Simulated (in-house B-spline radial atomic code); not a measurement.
## Ionising Db VIII (Db7+) with different functionals

Computed with an all-electron radial atomic-structure program (B-spline basis): scalar-relativistic (spin-free X2C) Hamiltonian, Fermi nucleus of rms radius 5.95995 fm, spin-polarised at highest spin, spherical fractional occupations for the functionals, the average over the highest-spin determinants for Hartree-Fock. The ionisation energy is the difference of two self-consistent energies, [Rn] 5f12 → [Rn] 5f11, without Breit or QED terms; ε is the level of the shell that loses the electron (its least bound occupied spin orbital). There is no spin-orbit coupling in this Hamiltonian.

Hybrids are left out here: with spherical fractional occupations of an open shell their exact exchange keeps a self-interaction that integer-occupation calculations don't have.

| method | rung | ΔSCF (eV) | -ε(5f) (eV) |
| --- | --- | --- | --- |
| Hartree-Fock | Hartree-Fock | 126.00 | 129.03 |
| LDA VWN5 | LDA | 129.01 | 118.04 |
| LDA PW92 | LDA | 129.00 | 118.03 |
| LDA exchange-only | LDA | 126.80 | 115.88 |
| PBE | GGA | 128.70 | 117.74 |
| PBEsol | GGA | ? | ? |
| BLYP | GGA | 128.36 | 117.41 |
| RPBE | GGA | 128.65 | 117.69 |
| PW91 | GGA | 128.79 | 117.83 |
| BP86 | GGA | 128.80 | 117.84 |
| AM05 | GGA | 128.81 | 117.84 |
| OLYP | GGA | 129.45 | 118.46 |
| TPSS | meta-GGA | 128.58 | 117.64 |
| SCAN | meta-GGA | 128.65 | 117.77 |
| r2SCAN | meta-GGA | ? | ? |
| M06-L | meta-GGA | 128.82 | 117.93 |
| revTPSS | meta-GGA | 128.61 | 117.66 |

Task: What does r2SCAN give?

Result: ΔSCF 128.83 eV, and -ε(5f) = 117.96 eV.

Task: What does PBEsol give?

Result: ΔSCF 128.74 eV, and -ε(5f) = 117.78 eV.

Task: How do they compare with the NIST value?

Result: NIST lists 126 eV ± 2.1 (tabulated theory, ground level to ground level). Errors run from -0.00 to +3.45 eV; all lie within about twice that uncertainty, so the table can't rank the methods. Hartree-Fock also lacks correlation.

Timing: 17 timed runs behind this took 0.31 to 0.65 s of wall time each (median 0.38 s), on one thread (processor not recorded).
